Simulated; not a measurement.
Cartesian coordinates (Å):
```xyz
7

B      0.9965     0.4357    -0.0730
Si    -0.7154    -0.5978     0.1389
O     -0.3373     0.9848    -0.3166
H      1.6977     0.1914    -1.0374
H      1.5835     0.7876     0.9336
H     -1.6789    -0.5626     1.2972
H     -1.5461    -1.2392    -0.9427
```
Charge -1, spin multiplicity 1.

These are frozen-core CCSD(T)/def2-TZVPD // CAM-B3LYP-D3(BJ)/def2-TZVPD run with values and carry that method's errors.

```json
{
 "HF energy": "-390.87848 Ha",
 "MP2 correlation energy": "-0.48803 Ha"
}
```

Q: Estimate the CCSD correlation energy, the (T) correction, the total energy and the T1 diagnostic.

A: 
| Item | Value |
|---|---|
| CCSD correlation energy | -0.51853 Ha |
| (T) correction | -0.02203 Ha |
| CCSD(T) total energy | -391.41904 Ha |
| T1 diagnostic | 0.016 |
